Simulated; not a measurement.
The numbers below are computed, except where a source is named.
Correlation energies from several functionals, in hartree. Species: No2+ [Rn] 5f14; Cr [Ar] 3d5 4s1; In+ [Kr] 4d10 5s2. Level of theory: non-relativistic Kohn-Sham, exchange-only B88, spin-polarised, spherical densities, point nucleus (a radial shooting solver on a logarithmic mesh with Libxc functionals). Every spin shell is full or empty, so the densities are truly spherical. Functionals are evaluated on that one density, not self-consistently.

functional,No2+,Cr,In+
PW92,-10.911,-1.9348,-4.6138
VWN5,-10.953,-1.9445,-4.6339
PZ,-10.924,-1.9248,-4.6121
Wigner,-5.4569,-1.1070,-2.5710
Chachiyo,-10.801,-1.8982,-4.5528
PBE,-6.5810,-0.98104,-2.5663
LYP,-5.6076,-1.0062,-2.4516
P86,-7.3572,-1.1147,-2.9100
PW91,-7.0371,-1.0713,-2.7736
OP (B88),-5.5374,-0.96553,-2.3788
TPSS,-6.5772,-0.98099,-2.5691
SCAN,-6.6426,-0.99033,-2.5683
Tao-Mo,-6.4645,-0.92167,-2.4796

Cost: 3 timed runs behind this took 0.16 to 0.33 s of wall time each, on one thread (processor not recorded).
